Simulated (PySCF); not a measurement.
Computed with PBE-D3(BJ)/def2-TZVP // B3LYP-D3(BJ)/def2-TZVP (PySCF). Isolated molecules, 0 K electronic values unless said otherwise. One relaxed conformer stands for a flexible species; it need not be the lowest. Delta-SCF ions had no search for a lower state. Excitations are Tamm–Dancoff values on a coarser integration grid. The basis has no diffuse functions, so Rydberg states are missing or too high.

Reference species (SMILES): `COC1CC1` (C–O–C–C torsion 83°) (neutral, multiplicity 1).

| Item | Result |
|---|---|
| vertical ionisation energy (Delta-SCF) | 9.05 eV |
| T1 excitation (TDA) | 6.30 eV |

Changed species: `CNC1CC1` (C–N–C–C torsion 157°) (X = methylamino; the reference has X = methoxy).

Q: Give the shifts of the vertical ionisation energy (Delta-SCF) and T1 excitation (TDA).

A: the vertical ionisation energy (Delta-SCF) decreases by 0.63 eV, to 8.42 eV; the T1 excitation (TDA) falls by 0.81 eV, to 5.49 eV.
